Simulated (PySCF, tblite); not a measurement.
Isomers of C4H8F2O2. All values are computed: GFN2-xTB (tblite) harmonic vibrations without scaling, gas phase. The method is semi-empirical: single wavenumbers can be off by several per cent or more. One conformer each.

Electronic energies: PBE0-D3(BJ)/def2-SVP at its own geometries (PySCF, gas phase).

| SMILES | electronic energy, lowest = 0 (kJ/mol) |
| --- | --- |
| COCC(F)(F)OC | 2.5 |
| CO[C@@H](F)[C@H](F)OC | 29.9 |
| COC(F)(CF)OC | 14.2 |
| CC(OCF)OCF | 0.0 |
| COC(OC)C(F)F | 46.5 |
| CO[C@H](CF)OCF | 46.0 |

Problem. How do GFN2-xTB zero-point energies change the relative energies?

Solution. 
```tsv
SMILES	ZPE (kJ/mol)	of it from modes above 1550 cm⁻¹	electronic (kJ/mol)	with ZPE, lowest = 0 (kJ/mol)	lowest mode (cm⁻¹)	rings
CC(OCF)OCF	319.5	141.7	0.0	0.1	9	0
COCC(F)(F)OC	316.9	142.4	2.5	0.0	44	0
COC(F)(CF)OC	316.4	143.4	14.2	11.2	73	0
CO[C@@H](F)[C@H](F)OC	316.9	141.4	29.9	27.4	50	0
CO[C@H](CF)OCF	318.8	140.9	46.0	45.3	49	0
COC(OC)C(F)F	317.2	140.5	46.5	44.2	43	0
```

The zero-point energies span 3.1 kJ/mol, from `COC(F)(CF)OC` to `CC(OCF)OCF`. With it `COCC(F)(F)OC` becomes the lowest.

Problem. And how do the electronic energies of GFN2-xTB itself compare?

Solution. `CC(OCF)OCF` 0.0; `COCC(F)(F)OC` 9.6; `COC(F)(CF)OC` 8.9; `CO[C@@H](F)[C@H](F)OC` 30.8; `CO[C@H](CF)OCF` 32.6; `COC(OC)C(F)F` 53.2 kJ/mol, lowest = 0. Against the energies above, taken from the same isomer `CC(OCF)OCF`, the largest difference is 13.4 kJ/mol. The two levels were optimised apart and needn't hold the same conformer.

Problem. What do entropy and thermal enthalpy add at 298.15 K and 1 bar (rigid rotor, harmonic oscillator, one conformer each)?

Solution. 
| SMILES | point group | symmetry number | S (J/(mol K)) | H − H(0) (kJ/mol) | ZPE + H − H(0) − TS (kJ/mol) |
| --- | --- | --- | --- | --- | --- |
| COCC(F)(F)OC | C1 | 1 | 397.9 | 27.18 | 225.4 |
| COC(F)(CF)OC | C1 | 1 | 398.5 | 27.61 | 225.2 |
| CO[C@@H](F)[C@H](F)OC | C2 | 2 | 398.2 | 27.56 | 225.7 |
| CO[C@H](CF)OCF | C1 | 1 | 403.9 | 26.94 | 225.3 |
| COC(OC)C(F)F | C1 | 1 | 401.1 | 27.30 | 224.9 |

Not tabulated: `CC(OCF)OCF` (lowest mode only 8 cm⁻¹).

Wall-clock times with 16 atoms in the input: PBE0-D3(BJ)/def2-SVP geometry optimisation in PySCF (6 runs), 73 s to 2.8 min each. They ran on one thread of various Arm Neoverse processors. The hosts were shared with other jobs, which can slow a run.
